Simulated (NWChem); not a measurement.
System: C$_{2}$H$_{3}$NO$_{2}$Si; SMILES [Si@@H]1(N=CO1)C=O

Input file for NWChem:

```
start job
memory heap 200 mb stack 900 mb global 1100 mb
geometry units angstroms noautoz
  O      0.102100     2.664374     0.031918
  C     -0.169633     1.571898     0.494772
  Si     0.031501    -0.038403    -0.556004
  N      1.150192    -1.235999     0.173816
  C      0.048082    -1.880820     0.419267
  O     -1.116213    -1.295490    -0.040780
  H     -0.506714     1.452400     1.573665
  H      0.049149     0.242127    -2.024724
  H     -0.067531    -2.842691     0.962932
end
basis spherical
  * library pcseg-2
end
dft
  xc b3lyp
  iterations 150
  semidirect filesize 400000000
  mulliken
end
task dft energy
```

Output (shortened):

```
             Northwest Computational Chemistry Package (NWChem) 7.3.0
             --------------------------------------------------------

 C1  symmetry detected

                             Geometry "geometry" -> ""
                             -------------------------

 Output coordinates in angstroms (scale by  1.889725989 to convert to a.u.)

  No.       Tag          Charge          X              Y              Z
 ---- ---------------- ---------- -------------- -------------- --------------
    1 O                    8.0000     0.08791449     2.68925371     0.05331803
    2 C                    6.0000    -0.13387086     1.59063474     0.52810647
    3 Si                  14.0000     0.00689949    -0.01076153    -0.54584330
    4 N                    7.0000     1.19306935    -1.19776805     0.08847488
    5 C                    6.0000     0.12114333    -1.85842826     0.41280411
    6 O                    8.0000    -1.08216620    -1.28578880     0.04678835
    7 H                    1.0000    -0.38613808     1.46046098     1.62871063
    8 H                    1.0000    -0.09108248     0.27849167    -2.00970091
    9 H                    1.0000     0.05952104    -2.82487307     0.95715780

 Effective nuclear repulsion energy (a.u.)     272.1613908881

                                 NWChem DFT Module
                                 -----------------

 Summary of "ao basis" -> "ao basis" (spherical)
 ------------------------------------------------------------------------------
       Tag                 Description            Shells   Functions and Types
 ---------------- ------------------------------  ------  ---------------------
 O                          pcseg-2                 10       30   4s3p2d1f
 C                          pcseg-2                 10       30   4s3p2d1f
 Si                         pcseg-2                 12       34   5s4p2d1f
 N                          pcseg-2                 10       30   4s3p2d1f
 H                          pcseg-2                  6       14   3s2p1d

            General Information
            -------------------
          SCF calculation type: DFT
          Wavefunction type:  closed shell.
          No. of atoms     :     9
          No. of electrons :    52
           Alpha electrons :    26
            Beta electrons :    26
          Charge           :     0
          Spin multiplicity:     1
          Use of symmetry is: off; symmetry adaption is: off
          Maximum number of iterations: 150
          AO basis - number of functions:   226
                     number of shells:    80
          Convergence on energy requested:  1.00D-06
          Convergence on density requested:  1.00D-05
          Convergence on gradient requested:  5.00D-04

              XC Information
              --------------
                         B3LYP Method XC Potential
                     Hartree-Fock (Exact) Exchange  0.200
                        Slater Exchange Functional  0.800 local
                    Becke 1988 Exchange Functional  0.720 non-local
              Lee-Yang-Parr Correlation Functional  0.810
                  VWN I RPA Correlation Functional  0.190 local

             Grid Information
             ----------------
          Grid used for XC integration:  medium
          Radial quadrature: Mura-Knowles
          Angular quadrature: Lebedev.
          Tag              B.-S. Rad. Rad. Pts. Rad. Cut. Ang. Pts.
          ---              ---------- --------- --------- ---------
          O                   0.60       49          14.0       434
          C                   0.70       49          13.0       434
          Si                  1.10       88          11.0       590
          N                   0.65       49          11.0       434
          H                   0.35       45          12.0       434
          Grid pruning is: on
          Number of quadrature shells:   468
          Spatial weights used:  Erf1

      Superposition of Atomic Density Guess
      -------------------------------------

 Sum of atomic energies:        -569.53793110

      Non-variational initial energy
      ------------------------------

 Total energy =    -572.031185
 1-e energy   =   -1324.475250
 2-e energy   =     480.282674
 HOMO         =      -0.278783
 LUMO         =      -0.089731

------------------------------------------------------------
EAF file 0: "./job.aoints.0" size=1055916032 bytes
------------------------------------------------------------
               write      read    awrite     aread      wait
               -----      ----    ------     -----      ----
     calls:     2014         0         0         0         0
   data(b): 1.06e+09  0.00e+00  0.00e+00  0.00e+00
   time(s): 0.00e+00  0.00e+00  0.00e+00  0.00e+00  0.00e+00
rate(mb/s): 0.00e+00  0.00e+00
------------------------------------------------------------

     ---------------------------------------------
      Total Density - Mulliken Population Analysis
     ---------------------------------------------

    Atom       Charge   Shell Charges
 -----------   ------   -------------------------------------------------------
    1 O    8     8.77   2.00  0.65  0.90  0.30  2.10  2.21  0.59  0.00  0.03  0.00
    2 C    6     5.44   2.00  0.56  0.53  0.15  0.97  0.99  0.14  0.02  0.07  0.01
    3 Si  14    12.83   2.00  0.47  1.52  0.75  0.45  5.91  0.44  0.94  0.11  0.01  0.19  0.03
    4 N    7     8.00   2.00  0.64  0.84  0.28  1.62  2.02  0.54  0.00  0.04  0.00
    5 C    6     5.17   2.00  0.56  0.40  0.12  0.97  0.90  0.10  0.02  0.10  0.01
    6 O    8     8.81   2.00  0.64  0.91  0.29  2.07  2.30  0.58  0.00  0.03  0.00
    7 H    1     0.96   0.39  0.47  0.06  0.01  0.03  0.00
    8 H    1     1.11   0.36  0.57  0.16  0.00  0.01  0.00
    9 H    1     0.91   0.38  0.45  0.05  0.01  0.03  0.00

[...]
```

Level: B3LYP/pcseg-2. Coordinates come from a PBE-D3(BJ)/def2-SVP optimisation.
